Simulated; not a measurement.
The numbers below are computed, except where a source is named.
Question: These are the eigenvalues of the occupied orbitals of an atom or ion with whole-number occupations (hartree). Code: a radial shooting solver on a logarithmic mesh with Libxc functionals. Model: scalar-relativistic Kohn-Sham, r2SCAN, spin-unpolarised, spherical densities, finite nucleus; meta-GGA in the generalised Kohn-Sham scheme; Fermi nuclear charge, rms radius of each element as measured or else 0.836 A^(1/3) + 0.57 fm.

| orbital | eigenvalue |
|---|---|
| 1s | -5516.451 |
| 2s | -1076.676 |
| 2p | -857.0575 |
| 3s | -281.4059 |
| 3p | -221.6733 |
| 3d | -177.8392 |
| 4s | -76.43045 |
| 4p | -56.96130 |
| 4d | -40.16966 |
| 4f | -23.43450 |
| 5s | -18.09099 |
| 5p | -11.85557 |
| 5d | -6.04445 |
| 6s | -2.94701 |
| 6p | -1.52644 |
| 5f | -0.77020 |

Which element is it, and in what charge state? The configuration may be excited.

Answer: Z = 102, nobelium, charge +2: No2+ in [Rn] 5f14. The list shows which subshells hold electrons but not how many an open one holds; the 1s level, -5516.5 hartree, gives Z - s = 105.0 by -(Z - s)^2/2, which with screening and relativity narrows Z to a few neighbours, and the depths of the outer levels then fix element, charge and occupations together.

Cost: the run behind this needed 0.16 s (wall time) on one thread (processor not recorded).
